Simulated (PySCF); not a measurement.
Does the structure fit the spectrum?

A compound C₅H₇F₃ gives the data below (simulated from a calculation) and was assigned the structure `C/C(=C\C(F)F)CF`.

13C{1H} NMR (computed): δ 145.1 (CH), 135.7 (C), 123.7 (CH2), 39.8 (CH2), 33.5 (CH2).

1H NMR (500 MHz, computed): δ 6.05 (m, 1H), 5.58 (m, 1H), 5.39 (m, 1H), 2.43 (m, 2H), 2.07 (m, 2H).

Fast rotation and ring inversion assumed for equivalent nuclei, relativity neglected, isolated molecule, one conformer. PBE0/pcSseg-1 with gauge-including orbitals; GFN2-xTB structure; PySCF 2.14.

References, each an isolated molecule treated in the same way: 1H (31.72 ppm), 13C (186.93 ppm) vs TMS.

Question: Compare with the shifts computed for the proposed structure, pairing carbons in order of shift.

Answer: Numbering as in the mapped SMILES `[CH3:1]/[C:2](=[CH:3]\[CH:4]([F:5])[F:6])[CH2:7][F:8]`. Each H is labelled by its parent atom.

```csv
atom,computed for proposal,given list,difference
C2,156.6,145.1,+11.5
C3,123.0,135.7,-12.7
C4,118.6,123.7,-5.1
C7,87.9,39.8,+48.1
C1,14.5,33.5,-19.0
```

The rms difference is 24.5 ppm and the largest +48.1 ppm at C7 (allylic sp3 CH2 bonded to F). The carbon types in order of shift don't match either: C, CH, CH, CH2, CH3 for the proposal against CH, C, CH2, CH2, CH2 in the data. The proposal doesn't fit.

Question: Which isomer fits?

Answer: SMILES C=CCCC(F)(F)F.

Carbon types of the structure: 1 × C, 1 × CH, 3 × CH2, which accounts for all hydrogens. δC 145.1: alkene CH; an sp2 carbon of a C=C bond. δC 135.7: CF3 carbon; 3 electronegative neighbours deshield it. δC 123.7: terminal =CH2 carbon; as expected for a trigonal carbon in a double bond. δH 6.05: hydrogen on an alkene CH; a vinylic proton, deshielded by the sp2 carbon and the C=C anisotropy.

The data come from this structure; uniqueness wasn't tested.

Splittings by 19F in the carbon and heteronuclear signals aren't shown, as no couplings were computed. Shifts are as computed. Against solution values, carbons near 30 ppm lie about +3 ppm off and those near 130 ppm about +5 ppm. Of 1211 compounds with measured shifts, 218 miss one by over three times the rms of a fit or turn the order of signals round; such compounds aren't used in these exercises. Multiplicities follow the n + 1 count of equivalent neighbours, as no J values were calculated; m marks all less simple cases, F and P coupling included.

Of two timed runs behind this (PBE0/pcSseg-1 NMR shielding; inputs of 15 atoms), the shorter took 13 s of wall time and the longer 36 s, on one thread (processor not recorded).
